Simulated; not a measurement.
All-electron atom: Og I in [Rn] 5f14 6d9 7s2 7p6 6f1 (a chosen configuration; the ground configuration is not known).

Calculated with a radial shooting solver on a logarithmic mesh with Libxc functionals: scalar-relativistic Kohn-Sham, PBE, spin-unpolarised, spherical densities, point nucleus.

Energy parts (hartree):
part                        energy
total                  -54491.5197
kinetic                 79188.8314
electron-nucleus      -151718.1334
Hartree                 18798.7648
exchange-correlation     -760.9825

Orbitals (lengths in bohr, moments of r in powers of bohr; <r^-3> diverges for s and p1/2):
1s: occ. 2; eigenvalue (hartree) -8308.198; <r^4> 4.150e-08; <r> 0.008641
2s: occ. 2; eigenvalue (hartree) -1743.137; <r^4> 4.842e-06; <r> 0.03654
2p: occ. 6; eigenvalue (hartree) -1232.286; <r^4> 7.056e-06; <r^-3> 151700; <r> 0.03877
3s: occ. 2; eigenvalue (hartree) -473.4050; <r^4> 0.0001772; <r> 0.09658
3p: occ. 6; eigenvalue (hartree) -338.6289; <r^4> 0.0003036; <r^-3> 40920; <r> 0.1093
3d: occ. 10; eigenvalue (hartree) -270.0442; <r^4> 0.0002506; <r^-3> 3265; <r> 0.1015
4s: occ. 2; eigenvalue (hartree) -139.7636; <r^4> 0.003300; <r> 0.2063
4p: occ. 6; eigenvalue (hartree) -96.47294; <r^4> 0.006027; <r^-3> 12170; <r> 0.2386
4d: occ. 10; eigenvalue (hartree) -70.45423; <r^4> 0.007378; <r^-3> 921.9; <r> 0.2469
4f: occ. 14; eigenvalue (hartree) -47.41609; <r^4> 0.006479; <r^-3> 216.2; <r> 0.2331
5s: occ. 2; eigenvalue (hartree) -39.05573; <r^4> 0.04581; <r> 0.4035
5p: occ. 6; eigenvalue (hartree) -24.50516; <r^4> 0.09185; <r^-3> 3623; <r> 0.4782
5d: occ. 10; eigenvalue (hartree) -14.82022; <r^4> 0.1516; <r^-3> 247.5; <r> 0.5353
6s: occ. 2; eigenvalue (hartree) -8.75583; <r^4> 0.6784; <r> 0.7945
5f: occ. 14; eigenvalue (hartree) -6.11802; <r^4> 0.2926; <r^-3> 45.66; <r> 0.6109
6p: occ. 6; eigenvalue (hartree) -4.52172; <r^4> 1.723; <r^-3> 848.3; <r> 0.9967
6d: occ. 9; eigenvalue (hartree) -1.70295; <r^4> 5.172; <r^-3> 42.66; <r> 1.281
7s: occ. 2; eigenvalue (hartree) -1.37986; <r^4> 15.89; <r> 1.730
7p: occ. 6; eigenvalue (hartree) -0.51382; <r^4> 72.57; <r^-3> 115.6; <r> 2.483
7d: occ. 0; eigenvalue (hartree) -0.08102; <r^4> 1723; <r^-3> 1.900; <r> 4.999
6f: occ. 1; eigenvalue (hartree) -0.01565; <r^4> 133600; <r^-3> 0.005365; <r> 16.80

The highest occupied level is 6f at -0.426 eV. The configuration is held as typed, so some empty levels lie below it. The density falls to 0.001 e/bohr^3 at r = 4.47 bohr. Summed over all electrons, <r^2> = 396.7 bohr^2, which gives a Langevin (diamagnetic) susceptibility term of -314 x 10^-6 cm^3/mol.

Time and hardware: the calculation behind this took 0.28 s on one thread of Arm Neoverse V2. The host was shared with other jobs.
